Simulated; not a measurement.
Results of a calculation; reference values are marked as such.
Species: Rn66+. Configuration: [Ar] 3d2.

Code: a radial shooting solver on a logarithmic mesh with Libxc functionals. Model: scalar-relativistic Kohn-Sham, SCAN, spin-polarised, spherical densities, finite nucleus; open shells are filled with parallel spins first (spin-orbit coupling, left out, can overturn this in heavy ions); meta-GGA in the generalised Kohn-Sham scheme; Fermi nuclear charge, rms radius 5.6915 fm.

Energy parts (Ry):
total: -37519.1693
kinetic: 44207.0235
electron-nucleus: -85377.6744
Hartree: 4111.6337
exchange-correlation: -460.1521

Orbitals (lengths in bohr, moments of r in powers of bohr):
| orbital | occ. | eigenvalue (Ry) | <r> |
|---|---|---|---|
| 1s up | 1 | -7631.632 | 0.01504 |
| 1s down | 1 | -7631.595 | 0.01504 |
| 2s up | 1 | -1693.895 | 0.06282 |
| 2s down | 1 | -1692.541 | 0.06278 |
| 2p up | 3 | -1494.035 | 0.05751 |
| 2p down | 3 | -1492.921 | 0.05746 |
| 3s up | 1 | -653.8234 | 0.1548 |
| 3s down | 1 | -652.3133 | 0.1550 |
| 3p up | 3 | -595.7499 | 0.1551 |
| 3p down | 3 | -594.2397 | 0.1553 |
| 3d up | 2 | -548.9699 | 0.1383 |

The highest occupied level is 3d up at -7469.1 eV. For comparison, the ionisation energy in NIST's Atomic Spectra Database is 7630 eV (theoretical). In exact Kohn-Sham theory the highest level is minus the ionisation energy, but local and semilocal functionals leave it too shallow, through self-interaction and a potential that decays too fast; potentials with the right tail come closer.

Empty levels of this run are not shown, since the potential may be unsettled where no density lies.

Cost: the calculation behind this took 0.13 s (wall time) on one thread (processor not recorded).
